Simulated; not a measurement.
Gas-phase electronic energies from the program, PBE0-D4/def2-TZVP geometries. CBS: MP2 limit from def2 TZ/QZ plus the TZ coupled-cluster correction, frozen cores. Functionals use def2-TZVPP. B3LYP here is the variant with VWN-RPA as its local correlation; programs differ in this. For Ge outer-core shells are correlated without core-valence functions, which leaves a few kJ/mol of doubt a bond. Scalar relativity is left out up to krypton. One conformer a species, not always the lowest.

`OC(F)[O][GeH3]` + `CCO` → `CCOC(O)F` + `[OH][GeH3]`  (substitution at a C–O bond)

Question: Is it downhill or uphill in electronic energy at CCSD(T)/CBS, and by how much? (Estimate.)

Answer: The calculation gave: Uphill: ΔE = +1.1 kcal/mol.

Question: What do these levels give: PBE-D4, B3LYP-D4, ωB97X-V, B2PLYP, MP2/def2-TZVPP, MP2/CBS(def2)? (Best estimate.)

Answer: The calculation gave: PBE-D4 1.2, B3LYP-D4 1.3, ωB97X-V 1.1, B2PLYP 1.1, MP2/def2-TZVPP 0.9, MP2/CBS(def2) 1.0 kcal/mol.

Largest T1 diagnostic among the species: 0.012.

Wall-clock times of runs on species here: PBE0-D4/def2-TZVP vibrational analysis (2 runs), 11 to 63 s each. They ran on 2 to 4 threads of Intel Xeon 6975P-C (where recorded). Some shared hosts; development build.
